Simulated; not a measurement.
Values are calculated unless marked as measured or tabulated.
Neutral dubnium inside a hard spherical wall (all orbitals vanish at R), configuration held at [Rn] 5f14 6d3 7s2 and not refilled when levels cross. Level of theory: scalar-relativistic Kohn-Sham, PBE, spin-polarised, spherical densities, point nucleus; open shells are filled with parallel spins first (spin-orbit coupling, left out, can overturn this in heavy ions) (a radial shooting solver on a logarithmic mesh with Libxc functionals). Eigenvalues in eV for spin up, with the zero of energy where the potential of the charges vanishes at infinity; a dash marks a level that is unbound or too diffuse for the functional's potential to be trusted. A positive occupied level is held by the wall or, in an anion where self-interaction has pushed it up, behind a barrier. The pressure on the wall is -dE/dV.

| R (bohr) | E (hartree) | kinetic (hartree) | e(6p) | e(5f) | e(7s) | e(6d) | e(7p, empty) | e(7d, empty) | pressure (GPa) |
|---|---|---|---|---|---|---|---|---|---|
| free | -39519.6639 | 50229.151 | -37.120 | -23.299 | -6.913 | -3.432 | -1.403 | - | 0 |
| 20 | -39519.6639 | 50229.151 | -37.120 | -23.299 | -6.913 | -3.432 | -1.403 | - | < 0.0001 |
| 12 | -39519.6639 | 50229.152 | -37.112 | -23.290 | -6.907 | -3.425 | -1.357 | 1.857 | 0.00109 |
| 10 | -39519.6634 | 50229.157 | -37.069 | -23.246 | -6.876 | -3.388 | -1.224 | 2.871 | 0.0152 |
| 8 | -39519.6582 | 50229.200 | -36.812 | -22.981 | -6.687 | -3.167 | -0.689 | 5.194 | 0.240 |
| 7 | -39519.6458 | 50229.290 | -36.393 | -22.545 | -6.355 | -2.800 | 0.068 | 7.557 | 1.01 |
| 6 | -39519.6049 | 50229.543 | -35.452 | -21.556 | -5.526 | -1.953 | 1.754 | 11.804 | 4.55 |
| 3 | -39516.5498 | 50242.891 | -19.007 | -3.044 | 25.869 | 18.931 | 52.258 | 90.207 | 1360 |
| 2.5 | -39511.9308 | 50262.206 | -5.289 | 11.556 | 61.518 | 38.769 | 101.67 | 153.74 | 5720 |
| 2 | -39496.7481 | 50321.841 | 30.507 | 44.096 | 155.13 | 89.337 | 220.22 | 295.46 | 32000 |
| 1.5 | -39432.4389 | 50552.518 | 156.43 | 131.64 | 448.32 | 254.73 | 565.18 | 680.16 | 273000 |

Time and hardware: 11 timed runs behind this took 0.39 to 0.5 s of wall time each (median 0.45 s), on one thread (processor not recorded).
